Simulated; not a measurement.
Th69+, configuration [Ar] 3d3.

All-electron calculation, scalar-relativistic Kohn-Sham, SCAN, spin-polarised, spherical densities, finite nucleus; open shells are filled with parallel spins first (spin-orbit coupling, left out, can overturn this in heavy ions); meta-GGA in the generalised Kohn-Sham scheme; Fermi nuclear charge, rms radius 5.7848 fm. Program: a radial shooting solver on a logarithmic mesh with Libxc functionals.

Energy parts (eV):
| part | energy |
|---|---|
| total | -575485.07 |
| kinetic | 690489.58 |
| electron-nucleus | -1322538.21 |
| Hartree | 63444.58 |
| exchange-correlation | -6881.01 |

Orbitals (lengths in bohr, moments of r in powers of bohr; r(90%) holds 90 % of the orbital's charge):
orbital,occ.,eigenvalue (eV),r(90%),<1/r>,<r>
1s up,1,-115465.2,0.0260,117.9,0.01410
1s down,1,-115464.4,0.0260,117.9,0.01410
2s up,1,-25749.88,0.0918,27.97,0.05888
2s down,1,-25723.37,0.0917,28.00,0.05883
2p up,3,-22434.87,0.0889,23.62,0.05445
2p down,3,-22412.43,0.0888,23.64,0.05439
3s up,1,-9878.277,0.213,10.88,0.1457
3s down,1,-9846.799,0.213,10.85,0.1459
3p up,3,-8924.210,0.219,9.657,0.1471
3p down,3,-8893.180,0.219,9.629,0.1474
3d up,3,-8191.086,0.201,8.983,0.1316

The highest occupied level is 3d up at -8191.1 eV. Summed over all electrons, <r^2> = 0.2897 bohr^2, which gives a Langevin (diamagnetic) susceptibility term of -0.229 x 10^-6 cm^3/mol. For comparison, the ionisation energy in NIST's Atomic Spectra Database is 8350 eV (theoretical). In exact Kohn-Sham theory the highest level is minus the ionisation energy, but local and semilocal functionals leave it too shallow, through self-interaction and a potential that decays too fast; potentials with the right tail come closer. The electron density at the nucleus is 5.695e+06 e/bohr^3 (large components only). The spin density at the nucleus is -182.9 e/bohr^3 (1s -46.3, 2s -714.2, 3s 577.6). The density falls to 0.001 e/bohr^3 at r = 0.49 bohr.

Empty levels of this run are not shown, since the potential may be unsettled where no density lies.

Run time: the calculation behind this took 0.17 s (wall time) on one thread (processor not recorded).
